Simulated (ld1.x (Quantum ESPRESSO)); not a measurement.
# Configuration tests for Np (TM)

```json
{
 "Element": "neptunium",
 "Generator": "ld1.x (Quantum ESPRESSO) 7.5",
 "Type": "norm-conserving Troullier–Martins (Kleinman–Bylander form)",
 "Functional": "PBEsol",
 "Relativity": "scalar-relativistic",
 "Frozen core": "[Xe] 4f14",
 "Valence charge": "25",
 "Reference configuration": "5d10 5f4 6s2 6p6 6d1 7s1 7p0 (charge +1)",
 "Partial waves": "6p (bound): rc 2.50 bohr; 5d (bound): rc 0.90 bohr; 5f (bound): rc 1.20 bohr; 6s (bound): rc 1.70 bohr",
 "Local potential": "the s channel",
 "Core correction": "Bessel-smoothed model core, default radius (core density twice the valence density)"
}
```

Occupied shells without a wave of their own: 6d, 7s. They enter only through the test configuration that unscreens the potential, and ld1.x also counts them in the model core charge.

Energies are relative to the spin-unpolarised reference configuration 5d10 5f4 6s2 6p6 6d1 7s1 7p0; without spin polarisation the order of configurations can differ from experiment. The frozen-core shift is the all-electron ΔE with the core orbitals held at their reference shape minus the fully relaxed ΔE.

ld1.x takes every shell without a wave as core, so the model core holds the 6d, 7s electrons as well and exchange and correlation see them twice. This cancels in the reference configuration, but the file is broken for other ones, and its errors say nothing about a proper core correction.

```csv
valence configuration,charge,ΔE all-electron (eV),error AE − PS (meV),frozen-core shift (meV)
5d10 5f4 6s2 6p6 6d1 7s2 7p0,0,-6.855,+57,-3.9
5d10 5f4 6s2 6p6 6d1 7s0 7p0,+2,12.236,-410,+6.1
5d10 5f4 6s2 6p6 6d0 7s0 7p0,+3,30.553,+286,+11
5d10 5f4 6s2 6p6 6d0 7s2 7p1,0,-5.259,+726,-4.7
5d10 5f4 6s2 6p6 6d1 7s0 7p1,+1,4.162,-186,+1.8
5d10 5f3 6s2 6p6 6d2 7s1 7p0,+1,3.716,-828,-57
5d9 5f4 6s2 6p6 6d1 7s2 7p0,+1,104.819,+86,+169
```

A variational frozen-core shift is positive and of second order in the change. This column holds negative values, so the frozen-core run of ld1.x carries numerical noise or an error of first order here, and the column gives no more than the rough size of the effect.

The potential misses its own reference levels by up to 0.7 eV.

Timing: the run behind this needed 3.1 s of wall time on one thread (processor not recorded).
